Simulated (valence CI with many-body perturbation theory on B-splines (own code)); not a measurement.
# Hs93+: electric-dipole lines

Calculated by configuration interaction combined with many-body perturbation theory (CI+MBPT): five valence electrons over a frozen Dirac-Fock core [Ne], radial functions for each j: 9 s, 9 p, 8 d, 6 f, 3 g, 1 h, with the one-electron correlation potential Σ1, the two-electron term Σ2, the three-electron term Σ3, Breit, model QED; selected CI, second order for the rest (own B-spline code, finite nucleus).

No measured spectrum was set against this ion. As an estimate, large intervals hold to a few tenths of a per cent, small ones and those within an open d or f shell to about a per cent. Among the levels kept, up to 620 cm⁻¹ of a level comes from second order outside the variational space, and about a tenth of that is noise between levels of different J, which matters for small intervals.

Lines 1 to 50 of 224 in falling wavelength, among levels below 30592 × 10³ cm⁻¹, chosen from the strongest by gf and those to the six lowest levels. Wavelengths and rates use the calculated energies. Electric multipoles are in the length gauge, E1 and E2 with the static RPA response of the core. Weak lines are less certain than strong ones. Lines between different terms over intervals too small for the method are left out, as are lines whose strength nearly cancels. The highest levels of a list are the least certain.

Levels are named by their leading jj configuration (3d3/2^4 stands for four electrons in 3d with j = 3/2), which in mixed levels can hold well under half, so a name can repeat and another be missing. Letters in brackets count levels of one name in rising energy.

| λ vac (nm) | Upper | Lower | A (s⁻¹) | log gf | Branch % |
| --- | --- | --- | --- | --- | --- |
| 5.588 | (3s 3p1/2^2 3p3/2 3d3/2) J=5/2 [a] | (3s^2 3p1/2 3p3/2 3d3/2) J=3/2 [c] | 3.58e+09 | -2.00 | 0.7 |
| 5.089 | (3s 3p1/2^2 3d3/2^2) J=5/2 | (3s^2 3p1/2 3d3/2^2) J=3/2 | 1.38e+10 | -1.49 | 4.2 |
| 4.706 | (3s 3p1/2^2 3p3/2 3d3/2) J=3/2 [b] | (3s^2 3p1/2 3p3/2 3d3/2) J=3/2 [c] | 7.73e+09 | -1.99 | 0.1 |
| 4.512 | (3s 3p1/2^2 3p3/2 3d3/2) J=7/2 | (3s^2 3p1/2 3p3/2 3d3/2) J=5/2 [b] | 2.31e+10 | -1.25 | 7.3 |
| 4.258 | (3s 3p1/2^2 3d3/2^2) J=1/2 | (3s^2 3p1/2 3d3/2^2) J=1/2 | 5.08e+10 | -1.56 | 20.0 |
| 4.230 | (3s 3p1/2^2 3p3/2 3d3/2) J=1/2 [b] | (3s^2 3p1/2 3p3/2 3d3/2) J=1/2 [c] | 2.04e+10 | -1.96 | 0.1 |
| 4.022 | (3s 3p1/2^2 3p3/2 3d5/2) J=9/2 | (3s^2 3p1/2 3p3/2 3d5/2) J=9/2 | 3.20e+10 | -1.11 | 28.8 |
| 4.014 | (3s 3p1/2^2 3p3/2 3d5/2) J=7/2 [a] | (3s^2 3p1/2 3p3/2 3d5/2) J=7/2 [b] | 2.02e+10 | -1.41 | 0.5 |
| 3.999 | (3s 3p1/2^2 3p3/2 3d3/2) J=5/2 [b] | (3s^2 3p1/2 3p3/2 3d3/2) J=3/2 [c] | 9.92e+09 | -1.85 | 0.0 |
| 3.980 | (3s 3p1/2^2 3p3/2^2) J=5/2 | (3s^2 3p1/2 3p3/2^2) J=5/2 | 2.61e+10 | -1.43 | 0.2 |
| 3.931 | (3s^2 3p1/2 3p3/2 3d3/2) J=3/2 [a] | (3s^2 3p1/2 3p3/2^2) J=1/2 | 6.62e+08 | -3.21 | 0.0 |
| 3.923 | (3s 3p1/2^2 3p3/2 3d5/2) J=7/2 [a] | (3s^2 3p1/2 3p3/2 3d5/2) J=5/2 [b] | 3.26e+10 | -1.22 | 0.8 |
| 3.897 | (3s 3p1/2^2 3d3/2^2) J=5/2 | (3s 3p1/2^2 3p3/2 3d3/2) J=5/2 [b] | 2.81e+10 | -1.42 | 8.5 |
| 3.849 | (3s 3p1/2^2 3p3/2 3d3/2) J=3/2 [a] | (3s^2 3p1/2 3p3/2 3d3/2) J=1/2 [b] | 1.56e+10 | -1.86 | 0.6 |
| 3.800 | (3s 3p1/2^2 3p3/2 3d3/2) J=1/2 [a] | (3s^2 3p1/2 3p3/2 3d3/2) J=3/2 [b] | 3.92e+10 | -1.77 | 7.8 |
| 3.798 | (3s 3p1/2^2 3p3/2 3d5/2) J=9/2 | (3s^2 3p1/2 3p3/2 3d5/2) J=7/2 [a] | 6.86e+10 | -0.83 | 61.7 |
| 3.786 | (3s 3p1/2^2 3p3/2^2) J=5/2 | (3s^2 3p1/2 3p3/2^2) J=3/2 | 4.97e+10 | -1.19 | 0.4 |
| 3.784 | (3s 3p1/2^2 3p3/2 3d5/2) J=7/2 [b] | (3s^2 3p1/2 3p3/2 3d5/2) J=7/2 [b] | 6.02e+09 | -1.99 | 0.0 |
| 3.777 | (3s 3p1/2^2 3p3/2 3d5/2) J=5/2 | (3s^2 3p1/2 3p3/2 3d5/2) J=5/2 [a] | 4.61e+10 | -1.23 | 0.5 |
| 3.773 | (3s^2 3p1/2 3p3/2 3d3/2) J=1/2 [a] | (3s^2 3p1/2 3p3/2^2) J=1/2 | 2.86e+10 | -1.91 | 0.3 |
| 3.750 | (3s 3p1/2^2 3p3/2 3d3/2) J=5/2 [a] | (3s^2 3p1/2 3p3/2 3d3/2) J=5/2 [a] | 4.55e+10 | -1.24 | 9.2 |
| 3.733 | (3s 3p1/2^2 3p3/2 3d3/2) J=7/2 | (3s^2 3p1/2 3p3/2 3d3/2) J=7/2 | 4.75e+10 | -1.10 | 15.0 |
| 3.723 | (3s 3p1/2^2 3p3/2 3d3/2) J=3/2 [a] | (3s^2 3p1/2 3p3/2 3d3/2) J=5/2 [a] | 3.68e+10 | -1.51 | 1.5 |
| 3.713 | (3s 3p1/2^2 3p3/2 3d5/2) J=5/2 | (3s^2 3p1/2 3p3/2 3d5/2) J=3/2 [a] | 6.52e+10 | -1.09 | 0.6 |
| 3.703 | (3s 3p1/2^2 3p3/2 3d5/2) J=7/2 [b] | (3s^2 3p1/2 3p3/2 3d5/2) J=5/2 [b] | 1.99e+10 | -1.49 | 0.1 |
| 3.692 | (3s 3p1/2^2 3p3/2 3d5/2) J=3/2 [b] | (3s^2 3p1/2 3p3/2 3d5/2) J=1/2 | 5.50e+10 | -1.35 | 0.3 |
| 3.685 | (3s 3p1/2^2 3p3/2 3d5/2) J=1/2 | (3s^2 3p1/2 3p3/2 3d5/2) J=3/2 [b] | 6.12e+10 | -1.60 | 2.0 |
| 3.684 | (3s 3p1/2^2 3p3/2 3d3/2) J=1/2 [a] | (3s^2 3p1/2 3p3/2 3d3/2) J=1/2 [a] | 6.57e+10 | -1.57 | 13.1 |
| 3.678 | (3s^2 3p1/2 3p3/2 3d3/2) J=1/2 [b] | (3s^2 3p1/2 3p3/2^2) J=1/2 | 8.05e+10 | -1.49 | 1.7 |
| 3.658 | (3s^2 3p1/2 3p3/2 3d3/2) J=3/2 [b] | (3s^2 3p1/2 3p3/2^2) J=1/2 | 8.23e+09 | -2.18 | 0.1 |
| 3.657 | (3s 3p1/2^2 3p3/2 3d5/2) J=3/2 [b] | (3s^2 3p1/2 3p3/2 3d5/2) J=3/2 [b] | 7.15e+10 | -1.24 | 0.4 |
| 3.637 | (3s^2 3p1/2 3d3/2 3d5/2) J=5/2 [a] | (3s^2 3p1/2 3p3/2 3d5/2) J=7/2 [b] | 1.45e+10 | -1.76 | 0.4 |
| 3.631 | (3s 3p1/2^2 3p3/2 3d3/2) J=5/2 [a] | (3s^2 3p1/2 3p3/2 3d3/2) J=3/2 [a] | 4.27e+10 | -1.30 | 8.7 |
| 3.627 | (3s^2 3p1/2 3p3/2 3d3/2) J=3/2 [a] | (3s^2 3p1/2 3p3/2^2) J=5/2 | 3.43e+10 | -1.57 | 0.4 |
| 3.618 | (3s^2 3p1/2 3d3/2 3d5/2) J=7/2 [a] | (3s^2 3p1/2 3p3/2 3d5/2) J=7/2 [b] | 2.20e+10 | -1.46 | 0.4 |
| 3.606 | (3s 3p1/2^2 3p3/2 3d3/2) J=3/2 [a] | (3s^2 3p1/2 3p3/2 3d3/2) J=3/2 [a] | 3.42e+10 | -1.57 | 1.4 |
| 3.602 | (3s 3p1/2^2 3p3/2 3d3/2) J=5/2 [b] | (3s^2 3p1/2 3p3/2 3d3/2) J=5/2 [b] | 4.09e+10 | -1.32 | 0.0 |
| 3.576 | (3s 3p1/2^2 3d3/2^2) J=3/2 | (3s^2 3p1/2 3d3/2^2) J=5/2 | 1.21e+11 | -1.03 | 57.8 |
| 3.571 | (3s 3p1/2^2 3p3/2 3d5/2) J=3/2 [a] | (3s^2 3p1/2 3p3/2 3d5/2) J=5/2 [a] | 8.44e+10 | -1.19 | 1.1 |
| 3.563 | (3s^2 3p1/2 3d3/2 3d5/2) J=5/2 [a] | (3s^2 3p1/2 3p3/2 3d5/2) J=5/2 [b] | 2.79e+10 | -1.50 | 0.7 |
| 3.549 | (3s 3p1/2^2 3p3/2 3d3/2) J=7/2 | (3s^2 3p1/2 3p3/2 3d3/2) J=5/2 [a] | 1.50e+10 | -1.64 | 4.7 |
| 3.546 | (3s 3p1/2^2 3p3/2 3d5/2) J=7/2 [a] | (3s^2 3p1/2 3p3/2 3d5/2) J=9/2 | 2.19e+10 | -1.48 | 0.5 |
| 3.544 | (3s^2 3p1/2 3d3/2 3d5/2) J=7/2 [a] | (3s^2 3p1/2 3p3/2 3d5/2) J=5/2 [b] | 1.59e+10 | -1.62 | 0.3 |
| 3.537 | (3s^2 3p1/2 3d3/2 3d5/2) J=1/2 | (3s^2 3p1/2 3p3/2 3d5/2) J=3/2 [b] | 4.26e+10 | -1.80 | 1.4 |
| 3.516 | (3s^2 3p1/2 3p3/2 3d3/2) J=5/2 [a] | (3s^2 3p1/2 3p3/2^2) J=5/2 | 2.61e+10 | -1.54 | 23.1 |
| 3.514 | (3s 3p1/2^2 3p3/2 3d5/2) J=3/2 [a] | (3s^2 3p1/2 3p3/2 3d5/2) J=3/2 [a] | 2.37e+10 | -1.75 | 0.3 |
| 3.486 | (3s^2 3p1/2 3d3/2^2) J=5/2 | (3s^2 3p1/2 3p3/2 3d3/2) J=7/2 | 8.76e+10 | -1.02 | 1.4 |
| 3.478 | (3s^2 3p1/2 3d3/2 3d5/2) J=5/2 [b] | (3s^2 3p1/2 3p3/2 3d5/2) J=7/2 [b] | 9.69e+10 | -0.98 | 0.9 |
| 3.466 | (3s^2 3p1/2 3p3/2 3d3/2) J=3/2 [a] | (3s^2 3p1/2 3p3/2^2) J=3/2 | 4.32e+10 | -1.51 | 0.5 |
| 3.449 | (3s 3p1/2^2 3p3/2 3d3/2) J=3/2 [b] | (3s^2 3p1/2 3p3/2 3d3/2) J=3/2 [b] | 5.53e+10 | -1.40 | 0.4 |

How does gf follow from A for the line at 3.657 nm?

gf = 1.4992 × (2J+1)_upper × A / σ², with σ = 2734747 cm⁻¹ and 2J+1 = 4: gf = 0.0573.

Timing: the calculation behind this took 2.8 min on one thread of Arm Neoverse V1. The host was shared, so the time is rough.
